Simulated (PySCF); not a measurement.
PySCF job for C3H6FNSi, SMILES F[SiH2]N1C=CC1, ωB97X/def2-TZVP. Geometry optimised at PBE-D3(BJ)/def2-SVP. This is a generated structure with no PubChem entry under its InChIKey; it may be hypothetical. The values are those of a single conformer.

```python
import numpy as np
from pyscf import gto, scf, dft, lo
from pyscf.data import radii
from pyscf.prop.polarizability import rks as pol

mol = gto.M(
    atom='''
    F     1.99913061   -0.11437268    1.22103577
    Si    1.37535437    0.04478670   -0.29270056
    N    -0.35085286    0.00625754   -0.35798448
    C    -1.35595552   -0.99174850   -0.31792026
    C    -2.39373696   -0.15751952   -0.03362123
    C    -1.41691375    1.00515379   -0.02331881
    H     1.80306711    1.38891826   -0.79076492
    H     1.87359739   -1.11820395   -1.09148989
    H    -1.20131501   -2.06785918   -0.49346021
    H    -3.47490772   -0.25410800    0.10003667
    H    -1.25138486    1.50214421    0.95654754
    H    -1.54058612    1.77233132   -0.81733007
    ''',
    basis='def2-TZVP',
    charge=0,
    spin=0,
    max_memory=1600,
    verbose=4,
)
mf = dft.RKS(mol, xc='wb97x').density_fit(auxbasis='def2-universal-jkfit')
mf.grids.level = 3
mf.conv_tol = 1e-10
mf.max_cycle = 100
mf.kernel()
mf.analyze()

# [left out here: the lines that compute and print the populations, bond orders and multipoles]
```

Log of the run:

```
PySCF version 2.14.0

[INPUT] verbose = 4
[INPUT] num. atoms = 12
[INPUT] num. electrons = 54
[INPUT] charge = 0
[INPUT] spin (= nelec alpha-beta = 2S) = 0
[INPUT] symmetry False subgroup None
[INPUT] Mole.unit = angstrom
[INPUT] Symbol           X                Y                Z      unit          X                Y                Z       unit  Magmom
[INPUT]  1 F      1.999130610000  -0.114372680000   1.221035770000 AA    3.777809340135  -0.216133041333   2.307423193597 Bohr   0.0
[INPUT]  2 Si     1.375354370000   0.044786700000  -0.292700560000 AA    2.599043083524   0.084634597023  -0.553123894907 Bohr   0.0
[INPUT]  3 N     -0.350852860000   0.006257540000  -0.357984480000 AA   -0.663015815420   0.011825036814  -0.676492624045 Bohr   0.0
[INPUT]  4 C     -1.355955520000  -0.991748500000  -0.317920260000 AA   -2.562384569892  -1.874133049448  -0.600782220851 Bohr   0.0
[INPUT]  5 C     -2.393736960000  -0.157519520000  -0.033621230000 AA   -4.523507268649  -0.297668752073  -0.063534916671 Bohr   0.0
[INPUT]  6 C     -1.416913750000   1.005153790000  -0.023318810000 AA   -2.677578929630   1.899465376169  -0.044066164451 Bohr   0.0
[INPUT]  7 H      1.803067110000   1.388918260000  -0.790764920000 AA    3.407303022111   2.624675120807  -1.494329127714 Bohr   0.0
[INPUT]  8 H      1.873597390000  -1.118203950000  -1.091489890000 AA    3.540585934800  -2.113099216907  -2.062616959832 Bohr   0.0
[INPUT]  9 H     -1.201315010000  -2.067859180000  -0.493460210000 AA   -2.270156358229  -3.907687514368  -0.932504650270 Bohr   0.0
[INPUT] 10 H     -3.474907720000  -0.254108000000   0.100036670000 AA   -6.566623898937  -0.480194526061   0.189041908713 Bohr   0.0
[INPUT] 11 H     -1.251384860000   1.502144210000   0.956547540000 AA   -2.364774661827   2.838641156501   1.807612875726 Bohr   0.0
[INPUT] 12 H     -1.540586120000   1.772331320000  -0.817330070000 AA   -2.911285838106   3.349220796789  -1.544529985672 Bohr   0.0

nuclear repulsion = 286.965857477139
number of shells = 92
number of NR pGTOs = 341
number of NR cGTOs = 228
basis = def2-TZVP
ecp = {}


[settings echo left out]
init E= -562.792853512844
  HOMO = -0.228930490469303  LUMO = 0.00207670077050826  gap/eV = 6.28603
cycle= 1 E= -562.002341641055  delta_E= 0.791  |g|= 0.628  |ddm|= 2.66
  HOMO = -0.29790478660636  LUMO = 0.0832792173570895  gap/eV = 10.37255
cycle= 2 E= -562.006551205508  delta_E= -0.00421  |g|= 0.72  |ddm|= 0.663
  HOMO = -0.314659418824945  LUMO = 0.0831303346969849  gap/eV = 10.82441
cycle= 3 E= -562.07821931298  delta_E= -0.0717  |g|= 0.0511  |ddm|= 0.316
  HOMO = -0.319007683758755  LUMO = 0.0848032273059309  gap/eV = 10.98825
cycle= 4 E= -562.078758328921  delta_E= -0.000539  |g|= 0.0306  |ddm|= 0.071
  HOMO = -0.315033697876324  LUMO = 0.0866046274624094  gap/eV = 10.92914
cycle= 5 E= -562.078939604757  delta_E= -0.000181  |g|= 0.00754  |ddm|= 0.0267
  HOMO = -0.315839346616023  LUMO = 0.0864268308994877  gap/eV = 10.94622
cycle= 6 E= -562.078952648328  delta_E= -1.3e-05  |g|= 0.00256  |ddm|= 0.00895
  HOMO = -0.31577042077182  LUMO = 0.0864007777311175  gap/eV = 10.94364
cycle= 7 E= -562.078954229437  delta_E= -1.58e-06  |g|= 0.000713  |ddm|= 0.00333
  HOMO = -0.315729292163013  LUMO = 0.0864494824291488  gap/eV = 10.94384
cycle= 8 E= -562.078954455395  delta_E= -2.26e-07  |g|= 0.000338  |ddm|= 0.00137
  HOMO = -0.315738764116936  LUMO = 0.0864586153341987  gap/eV = 10.94435
cycle= 9 E= -562.078954500608  delta_E= -4.52e-08  |g|= 0.000103  |ddm|= 0.00062
  HOMO = -0.315745832044158  LUMO = 0.086454226927871  gap/eV = 10.94442
cycle= 10 E= -562.078954506575  delta_E= -5.97e-09  |g|= 4.62e-05  |ddm|= 0.000216
  HOMO = -0.315744114523966  LUMO = 0.0864573696448879  gap/eV = 10.94446
cycle= 11 E= -562.078954507588  delta_E= -1.01e-09  |g|= 1.36e-05  |ddm|= 8.99e-05
  HOMO = -0.315744424855247  LUMO = 0.086457457689157  gap/eV = 10.94447
cycle= 12 E= -562.078954507679  delta_E= -9.04e-11  |g|= 6.12e-06  |ddm|= 2.82e-05
  HOMO = -0.315744738038575  LUMO = 0.0864574472657332  gap/eV = 10.94448
Extra cycle  E= -562.078954507689  delta_E= -1.08e-11  |g|= 5.39e-06  |ddm|= 1.2e-05
converged SCF energy = -562.078954507689
**** SCF Summaries ****
Total Energy =                        -562.078954507689332
Nuclear Repulsion Energy =             286.965857477138570
One-electron Energy =                -1343.130166594443608
Two-electron Energy =                  494.085354609615649
Two-electron Coulomb Energy =          550.871898395842550
DFT Exchange-Correlation Energy =      -56.786543786226900
HOMO-LUMO gap [eV] =                    10.944478922403095
**** MO energy ****
MO #1   energy= -66.1615531291208  occ= 2
MO #2   energy= -24.7163242894723  occ= 2
MO #3   energy= -14.4058385099467  occ= 2
MO #4   energy= -10.3089826959851  occ= 2
MO #5   energy= -10.3065996440326  occ= 2
MO #6   energy= -10.2588376946427  occ= 2
MO #7   energy= -5.4159601712248   occ= 2
MO #8   energy= -3.77313380925928  occ= 2
[...]
pop of  1 Si 4f-2         0.00017
pop of  1 Si 4f-1         0.00053
pop of  1 Si 4f+0         0.00118
pop of  1 Si 4f+1         0.00076
pop of  1 Si 4f+2         0.00111
pop of  1 Si 4f+3         0.00075
pop of  2 N 1s            1.99994
pop of  2 N 2s            1.29300
pop of  2 N 3s            0.00223
pop of  2 N 4s            0.00135
pop of  2 N 5s            0.00012
pop of  2 N 2px           1.26523
pop of  2 N 2py           1.18607
pop of  2 N 2pz           1.64998
pop of  2 N 3px           0.00149
pop of  2 N 3py           0.00168
pop of  2 N 3pz           0.01362
pop of  2 N 4px           0.00232
pop of  2 N 4py           0.00014
pop of  2 N 4pz           0.00024
pop of  2 N 3dxy          0.00071
pop of  2 N 3dyz          0.00077
pop of  2 N 3dz^2         0.00229
pop of  2 N 3dxz          0.00140
pop of  2 N 3dx2-y2       0.00197
pop of  2 N 4dxy          0.00034
pop of  2 N 4dyz          0.00007
pop of  2 N 4dz^2         0.00037
pop of  2 N 4dxz          0.00034
pop of  2 N 4dx2-y2       0.00035
pop of  2 N 4f-3          0.00013
pop of  2 N 4f-2          0.00005
pop of  2 N 4f-1          0.00018
pop of  2 N 4f+0          0.00048
pop of  2 N 4f+1          0.00062
pop of  2 N 4f+2          0.00013
pop of  2 N 4f+3          0.00049
pop of  3 C 1s            1.99991
pop of  3 C 2s            0.99755
pop of  3 C 3s            0.00340
pop of  3 C 4s            0.00034
pop of  3 C 5s            0.00008
pop of  3 C 2px           0.94840
pop of  3 C 2py           1.03190
pop of  3 C 2pz           1.00082
pop of  3 C 3px           0.00501
pop of  3 C 3py           0.00368
pop of  3 C 3pz           0.00242
pop of  3 C 4px           0.00076
pop of  3 C 4py           0.00056
pop of  3 C 4pz           0.00038
pop of  3 C 3dxy          0.00242
pop of  3 C 3dyz          0.00162
pop of  3 C 3dz^2         0.00232
pop of  3 C 3dxz          0.00368
pop of  3 C 3dx2-y2       0.00119
pop of  3 C 4dxy          0.00016
pop of  3 C 4dyz          0.00011
pop of  3 C 4dz^2         0.00018
pop of  3 C 4dxz          0.00010
pop of  3 C 4dx2-y2       0.00055
pop of  3 C 4f-3          0.00066
pop of  3 C 4f-2          0.00011
pop of  3 C 4f-1          0.00088
pop of  3 C 4f+0          0.00047
pop of  3 C 4f+1          0.00021
pop of  3 C 4f+2          0.00019
pop of  3 C 4f+3          0.00015
pop of  4 C 1s            1.99991
pop of  4 C 2s            0.99974
pop of  4 C 3s            0.00298
pop of  4 C 4s            0.00026
pop of  4 C 5s            0.00006
pop of  4 C 2px           1.07804
pop of  4 C 2py           0.99779
pop of  4 C 2pz           1.11416
pop of  4 C 3px           0.00321
pop of  4 C 3py           0.00452
pop of  4 C 3pz           0.00899
pop of  4 C 4px           0.00057
pop of  4 C 4py           0.00039
pop of  4 C 4pz           0.00042
pop of  4 C 3dxy          0.00188
pop of  4 C 3dyz          0.00060
pop of  4 C 3dz^2         0.00209
pop of  4 C 3dxz          0.00099
pop of  4 C 3dx2-y2       0.00087
pop of  4 C 4dxy          0.00016
pop of  4 C 4dyz          0.00009
pop of  4 C 4dz^2         0.00020
pop of  4 C 4dxz          0.00018
pop of  4 C 4dx2-y2       0.00042
pop of  4 C 4f-3          0.00013
pop of  4 C 4f-2          0.00010
pop of  4 C 4f-1          0.00016
pop of  4 C 4f+0          0.00041
pop of  4 C 4f+1          0.00088
pop of  4 C 4f+2          0.00023
pop of  4 C 4f+3          0.00070
pop of  5 C 1s            1.99991
pop of  5 C 2s            1.01641
pop of  5 C 3s            0.00246
pop of  5 C 4s            0.00062
pop of  5 C 5s            0.00004
pop of  5 C 2px           0.91717
pop of  5 C 2py           1.00039
pop of  5 C 2pz           1.11658
pop of  5 C 3px           0.00251
pop of  5 C 3py           0.00401
pop of  5 C 3pz           0.00271
pop of  5 C 4px           0.00040
pop of  5 C 4py           0.00025
pop of  5 C 4pz           0.00042
pop of  5 C 3dxy          0.00199
pop of  5 C 3dyz          0.00196
pop of  5 C 3dz^2         0.00258
pop of  5 C 3dxz          0.00336
pop of  5 C 3dx2-y2       0.00086
pop of  5 C 4dxy          0.00015
pop of  5 C 4dyz          0.00020
pop of  5 C 4dz^2         0.00026
pop of  5 C 4dxz          0.00019
pop of  5 C 4dx2-y2       0.00020
pop of  5 C 4f-3          0.00029
pop of  5 C 4f-2          0.00014
pop of  5 C 4f-1          0.00099
pop of  5 C 4f+0          0.00017
pop of  5 C 4f+1          0.00002
pop of  5 C 4f+2          0.00029
pop of  5 C 4f+3          0.00006
pop of  6 H 1s            1.10947
pop of  6 H 2s            0.00310
pop of  6 H 3s            0.00089
pop of  6 H 2px           0.00056
pop of  6 H 2py           0.00439
pop of  6 H 2pz           0.00056
pop of  7 H 1s            1.10954
pop of  7 H 2s            0.00313
pop of  7 H 3s            0.00092
pop of  7 H 2px           0.00070
pop of  7 H 2py           0.00341
pop of  7 H 2pz           0.00137
pop of  8 H 1s            0.86669
pop of  8 H 2s            0.00555
pop of  8 H 3s            0.00275
pop of  8 H 2px           0.00007
pop of  8 H 2py           0.00098
pop of  8 H 2pz           0.00012
pop of  9 H 1s            0.86295
pop of  9 H 2s            0.00501
pop of  9 H 3s            0.00257
pop of  9 H 2px           0.00089
pop of  9 H 2py           0.00003
pop of  9 H 2pz           0.00024
pop of  10 H 1s           0.87468
pop of  10 H 2s           0.00429
pop of  10 H 3s           0.00235
pop of  10 H 2px          0.00032
pop of  10 H 2py          0.00021
pop of  10 H 2pz          0.00078
pop of  11 H 1s           0.87412
pop of  11 H 2s           0.00432
pop of  11 H 3s           0.00234
pop of  11 H 2px          0.00028
pop of  11 H 2py          0.00044
pop of  11 H 2pz          0.00055
 [note: PySCF takes these on meta-Lowdin orbitals]
 ** Mulliken atomic charges  **
charge of    0F =     -0.52417
charge of    1Si =      1.01176
charge of    2N =     -0.42808
charge of    3C =     -0.01021
charge of    4C =     -0.22114
charge of    5C =     -0.07760
charge of    6H =     -0.11898
charge of    7H =     -0.11908
charge of    8H =      0.12385
charge of    9H =      0.12830
charge of   10H =      0.11737
charge of   11H =      0.11795
Dipole moment(X, Y, Z, Debye): -1.20457,  0.28757, -1.08089
Mulliken charges [-0.3446  0.5244 -0.2336 -0.0252 -0.3057 -0.0664 -0.0478 -0.0483  0.1542
  0.148   0.1245  0.1204] spin [0. 0. 0. 0. 0. 0. 0. 0. 0. 0. 0. 0.]
lowdin charges [-0.0476  0.1536  0.0507 -0.1833 -0.2008 -0.2179 -0.0412 -0.0412  0.132
  0.1281  0.1344  0.1332] spin [0. 0. 0. 0. 0. 0. 0. 0. 0. 0. 0. 0.]
meta_lowdin charges [-0.5242  1.0118 -0.4281 -0.0102 -0.2211 -0.0776 -0.119  -0.1191  0.1239
  0.1283  0.1174  0.1179] spin [0. 0. 0. 0. 0. 0. 0. 0. 0. 0. 0. 0.]
IAO charges [-0.5554  1.1824 -0.5131 -0.0246 -0.2523 -0.1237 -0.157  -0.157   0.1525
  0.1563  0.1455  0.1463] spin [0. 0. 0. 0. 0. 0. 0. 0. 0. 0. 0. 0.]
bond order F1-Si2: Mayer 1.061, Wiberg (Lowdin) 1.664
bond order Si2-N3: Mayer 1.167, Wiberg (Lowdin) 1.373
bond order Si2-C4: Mayer 0.030, Wiberg (Lowdin) 0.160
bond order N3-C4: Mayer 1.052, Wiberg (Lowdin) 1.334
bond order N3-C5: Mayer -0.001, Wiberg (Lowdin) 0.346
bond order C4-C5: Mayer 1.837, Wiberg (Lowdin) 1.944
bond order Si2-C6: Mayer 0.036, Wiberg (Lowdin) 0.142
bond order N3-C6: Mayer 0.925, Wiberg (Lowdin) 1.144
bond order C4-C6: Mayer -0.013, Wiberg (Lowdin) 0.451
bond order C5-C6: Mayer 1.023, Wiberg (Lowdin) 1.200
bond order Si2-H7: Mayer 0.950, Wiberg (Lowdin) 0.936
bond order Si2-H8: Mayer 0.952, Wiberg (Lowdin) 0.936
bond order C4-H9: Mayer 0.932, Wiberg (Lowdin) 0.881
bond order C5-H10: Mayer 0.961, Wiberg (Lowdin) 0.887
bond order C6-H11: Mayer 0.954, Wiberg (Lowdin) 0.877
bond order C6-H12: Mayer 0.954, Wiberg (Lowdin) 0.879
dipole / D [-1.2046  0.2876 -1.0809] traceless quadrupole (Buckingham) / D A [[-0.2889 -0.6253 -5.0302]
 [-0.6253  5.2474  1.4023]
 [-5.0302  1.4023 -4.9584]]
ESP charges [-0.2717  0.5011 -0.1143 -0.2165 -0.2815 -0.0772 -0.0912 -0.0768  0.2165
  0.187   0.1295  0.095 ]
Isotropic polarizability 65.6228696128
Polarizability anisotropy 27.6693207085
 [note: both in bohr^3; PySCF takes this anisotropy from the diagonal elements alone, so it depends on the orientation and lies below that of the full tensor, whose off-diagonal elements are xy -1.85, xz -3.64, yz 2.43]
```

The run converged.

Cost: roughly 2.2 core-minutes.
